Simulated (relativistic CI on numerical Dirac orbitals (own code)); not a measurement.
## Forbidden lines of Ds IX

Computed by Dirac-Coulomb-Breit CI, separate exchange-only KLI orbitals for each configuration, model QED, unscaled Slater integrals (own radial code, finite nucleus).

CI space (outside the closed core [Xe] 4f14 5d10): 5f¹⁴6s²6p⁶6d², 5f¹⁴6s²6p⁶6d7s, 5f¹⁴6s²6p⁶7s², 5f¹⁴6s²6p⁶6d6f, 5f¹⁴6s²6p⁶6d7p, 5f¹⁴6s²6p⁶7s7p, 5f¹⁴6s²6p⁵6d³, 5f¹⁴6s²6p⁶6f², 5f¹⁴6s²6p⁶6f7s, 5f¹⁴6s²6p⁶7p², 5f¹⁴6s²6p⁶6d6g, 5f¹⁴6s²6p⁶6d7d, 5f¹⁴6s²6p⁶6d8s, 5f¹⁴6s²6p⁶5g7s, 5f¹⁴6s²6p⁶6f7p, 5f¹⁴6s²6p⁶5g², 5f¹⁴6s²6p⁶6d8p, 5f¹⁴6s²6p⁵6d²6f, 5f¹⁴6s²6p⁶6d5g, 5f¹³6s²6p⁶6d³, 5f¹⁴6s²6p⁶6g7s, 5f¹⁴6s²6p⁶6d7f, 5f¹⁴6s²6p⁶6g², 5f¹⁴6s²6p⁶5g7p, 5f¹⁴6s²6p⁵6d²7s, 5f¹⁴6s²6p⁶6d9s, 5f¹³6s²6p⁶6d²7s, 5f¹⁴6s6p⁶6d³, 5f¹³6s²6p⁶6d²5g, 5f¹⁴6s²6p⁶5g6f. Double excitations out of closed p, d and f shells are left out; levels of such configurations are missing from the list, as are those of other unlisted configurations, and high levels can miss mixing partners. These lack a partner that the ground configuration has and come out too high: 5f¹⁴6s²6p⁵6d²6f, 5f¹⁴6s²6p⁵6d²7s, 5f¹³6s²6p⁶6d²7s, 5f¹³6s²6p⁶6d²5g.

| λ vac (Å) | Lower | Upper | Type | A (s⁻¹) | E lower (eV) | E upper (eV) |
| --- | --- | --- | --- | --- | --- | --- |
| 763.29 | 5f¹⁴6s²6p⁶6d² ³F3 [3] | 5f¹⁴6s²6p⁶6d7s ¹D2 [13] | E2 | 1.54e+03 | 3.3189 | 19.5622 |
| 813.89 | 5f¹⁴6s²6p⁵6d³ ⁵G°5 [46] | 5f¹³6s²6p⁶6d³ ³I°6 [183] | E2 | 9.33e+02 | 48.5102 | 63.7436 |
| 822.65 | 5f¹⁴6s²6p⁶6d² ³F2 [1] | 5f¹⁴6s²6p⁶6d7s ³D2 [11] | E2 | 4.14e+03 | 0.0000 | 15.0714 |
| 823.77 | 5f¹⁴6s²6p⁶6d² ³P2 [4] | 5f¹⁴6s²6p⁶6d7s ¹D2 [13] | E2 | 1.30e+03 | 4.5114 | 19.5622 |
| 828.30 | 5f¹⁴6s²6p⁶6d² ³F3 [3] | 5f¹⁴6s²6p⁶6d7s ³D3 [12] | E2 | 2.22e+03 | 3.3189 | 18.2875 |
| 838.52 | 5f¹⁴6s²6p⁶6d² ¹G4 [5] | 5f¹⁴6s²6p⁶6d7s ¹D2 [13] | E2 | 3.19e+03 | 4.7761 | 19.5622 |
| 850.33 | 5f¹⁴6s²6p⁶6d² ³F2 [1] | 5f¹⁴6s²6p⁶6d7s ³D1 [10] | E2 | 4.30e+03 | 0.0000 | 14.5806 |
| 899.99 | 5f¹⁴6s²6p⁶6d² ³P2 [4] | 5f¹⁴6s²6p⁶6d7s ³D3 [12] | E2 | 1.16e+03 | 4.5114 | 18.2875 |
| 917.63 | 5f¹⁴6s²6p⁶6d² ¹G4 [5] | 5f¹⁴6s²6p⁶6d7s ³D3 [12] | E2 | 2.47e+03 | 4.7761 | 18.2875 |
| 933.21 | 5f¹⁴6s²6p⁶6d² ³P1 [6] | 5f¹⁴6s²6p⁶6d7s ³D3 [12] | E2 | 7.84e+02 | 5.0017 | 18.2875 |
| 986.36 | 5f¹⁴6s²6p⁶6d² ³P0 [2] | 5f¹⁴6s²6p⁶6d7s ³D2 [11] | E2 | 6.08e+02 | 2.5015 | 15.0714 |
| 1048.1 | 5f¹⁴6s²6p⁶6d² ³F4 [7] | 5f¹⁴6s²6p⁶6d7s ¹D2 [13] | E2 | 2.87e+03 | 7.7324 | 19.5622 |
| 1055.0 | 5f¹⁴6s²6p⁶6d² ³F3 [3] | 5f¹⁴6s²6p⁶6d7s ³D2 [11] | E2 | 1.41e+03 | 3.3189 | 15.0714 |
| 1100.9 | 5f¹⁴6s²6p⁶6d² ³F3 [3] | 5f¹⁴6s²6p⁶6d7s ³D1 [10] | E2 | 9.80e+02 | 3.3189 | 14.5806 |
| 1108.9 | 5f¹⁴6s²6p⁶6d² ³P2 [8] | 5f¹⁴6s²6p⁶6d7s ¹D2 [13] | E2 | 9.90e+02 | 8.3811 | 19.5622 |
| 1174.6 | 5f¹⁴6s²6p⁶6d² ³F4 [7] | 5f¹⁴6s²6p⁶6d7s ³D3 [12] | E2 | 8.46e+02 | 7.7324 | 18.2875 |
| 1204.3 | 5f¹⁴6s²6p⁶6d² ¹G4 [5] | 5f¹⁴6s²6p⁶6d7s ³D2 [11] | E2 | 8.86e+02 | 4.7761 | 15.0714 |
| 1308.5 | 5f¹⁴6s²6p⁶6d7p ³F°4 [25] | 5f¹⁴6s²6p⁶6d6f ³H°6 [60] | E2 | 1.78e+03 | 40.7928 | 50.2680 |
| 2809.2 | 5f¹⁴6s²6p⁶6d² ³F3 [3] | 5f¹⁴6s²6p⁶6d² ³F4 [7] | M1 | 4.60e+02 | 3.3189 | 7.7324 |
| 3735.7 | 5f¹⁴6s²6p⁶6d² ³F2 [1] | 5f¹⁴6s²6p⁶6d² ³F3 [3] | M1 | 3.86e+02 | 0.0000 | 3.3189 |

Terms are leading LS components. Brackets give the number of a level in order of energy, since labels repeat. The list gives strong lines, with weight on those to low levels, among the lowest 400 of 2444 levels, so that lines to higher ones, which can be the strongest, are missing. Levels whose partners in the same complex of configurations lie outside the list can be far off, and so can their lines. Rates are taken at the computed energies, electric ones in the length gauge.

At this charge configurations can still be misplaced by up to about 7 % of their energy. Terms inside the open d or f shell come out 10 to 20 % too wide with unscaled integrals. Levels and lines within the n = 5 or 6 shells can be off by up to 10 % or somewhat more, and those that change n by about 2 %, since core polarisation is missing.

LS names give the leading component of a level, which can be under half, so a name can repeat, a term be missing and a line seem to break the LS rules.

Timing: the calculation behind this took 4.6 s (wall time) on one thread of Intel Xeon 6975P-C (Granite Rapids). The host was shared with other jobs, which can slow a run.
